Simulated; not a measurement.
`CN[SiH2]F` + `[OH]`• → `C[N][SiH2]F`• + H₂O at 600 K and 1 bar (hydrogen abstraction from the N–H bond).

Isolated molecules relaxed with PBE0-D4/def2-TZVP; ΔE leaves out vibrations. CCSD(T)/CBS is the MP2 limit (def2-TZVPP, def2-QZVPP) plus CCSD(T) − MP2 in def2-TZVPP, frozen cores. This one scheme is used for every species. Open shells (•) are unrestricted, without spin–orbit coupling. One conformer a species, not always the lowest.

```tsv
species	CCSD(T)/CBS energy (Eh)	H − E (kJ/mol)	S (J/(mol·K))
`CN[SiH2]F`	-485.32263	250.0	396.6
`[OH]`•	-75.67771	39.9	204.4
`C[N][SiH2]F`•	-484.63769	210.1	409.7
H₂O	-76.37941	76.8	212.8
```

H − E and S are ideal-gas, rigid-rotor, harmonic terms from PBE0-D4/def2-TZVP, for one conformer and one mirror image of each species, with the whole ground term of open shells counted as degenerate. 1 Eh = 2625.50 kJ/mol, R = 8.31446 J/(mol·K).

Task: By hand: ΔE, ΔH, ΔS and ΔG.

Result: ΔE = (-484.63769) + (-76.37941) − (-485.32263) − (-75.67771) = -0.01676 Eh = -44.0 kJ/mol. Δ(H − E) = 210.1 + 76.8 − 250.0 − 39.9 = -3.0, so ΔH = -47.0 kJ/mol. ΔS = 409.7 + 212.8 − 396.6 − 204.4 = 21.5 J/(mol·K). ΔG = -47.0 − 600 × (21.5)/1000 = -59.9 kJ/mol.

Task: By hand: the equilibrium constant, and the temperature at which ΔG would vanish if ΔH and ΔS stayed fixed.

Result: log₁₀ K = −ΔG/(RT ln 10) = 5.2. ΔH and −TΔS have one sign here, so there is no such temperature.

ΔH outweighs TΔS. A doubt of 5 kJ/mol in ΔE shifts log₁₀ K by 0.4 here. Other conformers and mirror images would add mixing entropy, several J/(mol·K) or more a flexible species. Modes under 60 cm⁻¹, often nearly free rotors, make the harmonic entropy too high. These are equilibria of isolated gas molecules and say nothing of rates. Largest T1 diagnostic: 0.015 (customary marks: 0.02 for closed shells, 0.045 for open ones).

Wall-clock times of runs on species here (2 to 10 atoms): PBE0-D4/def2-TZVPP single point (4 runs), 0.2 to 4 s each on 2 to 4 threads; CCSD(T)/def2-TZVPP single point (4 runs), 0.3 s to 2.9 min each on 2 to 4 threads, plus one NVIDIA H100 GPU for one of the runs; PBE0-D4/def2-TZVP relaxation (4 runs), 0.8 to 42 s each on 2 to 4 threads; PBE0-D4/def2-TZVP vibrational analysis (4 runs), 0.8 s to 3.2 min each on 2 to 4 threads. They ran on AMD EPYC 7R13 or Arm Neoverse V2 (where recorded). Some hosts and some GPUs were shared with other jobs. The program was a development build.
